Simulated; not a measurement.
Consider the ligand exchange at a Ga–C bond: `C[CH2][GaH][CH3]` + `C=N` → `C=[N][GaH][CH3]` + `CC`.

Program: an electronic-structure code. Geometries: PBE0-D4/def2-TZVP. ΔE: electronic, gas phase. CCSD(T)/CBS is the MP2 limit (def2-TZVPP, def2-QZVPP) plus CCSD(T) − MP2 in def2-TZVPP, frozen cores. This one scheme is used for every species. DFT in def2-TZVPP. For Ga outer-core shells are correlated without core-valence functions, which leaves a few kJ/mol of doubt a bond. Scalar relativity is left out up to krypton. Each species was taken in one conformer, which may not be the lowest.

| species | r2SCAN energy (Eh) |
| --- | --- |
| `C[CH2][GaH][CH3]` | -2044.53482 |
| `C=N` | -94.60833 |
| `C=[N][GaH][CH3]` | -2059.36606 |
| `CC` | -79.80020 |

(1) Work out ΔE.

Largest T1 diagnostic among the species: 0.015.

## Answers

(1) ΔE = (-2059.36606) + (-79.80020) − (-2044.53482) − (-94.60833) = -0.02311 Eh = -14.5 kcal/mol. CCSD(T)/CBS gives -11.9 kcal/mol.

From PBE to PBE0 (25 % exact exchange), in def2-TZVPP and without D4, ΔE moves by +0.8 kcal/mol. In def2-TZVPP, CCSD(T) changes the Hartree–Fock value by +2.3 kcal/mol (the triples alone add −0.1 kcal/mol) and MP2 changes it by +1.8 kcal/mol.

Wall-clock times of runs on species here (5 to 13 atoms): PBE0-D4/def2-TZVPP single point (4 runs), 0.65 to 2.8 s each on 2 to 4 threads; CCSD(T)/def2-QZVPP single point (2 runs), 21 s to 4.8 min each on 2 threads. The processor was Arm Neoverse V1 (where recorded). Some hosts were shared, so the times are rough. The program was a development build.
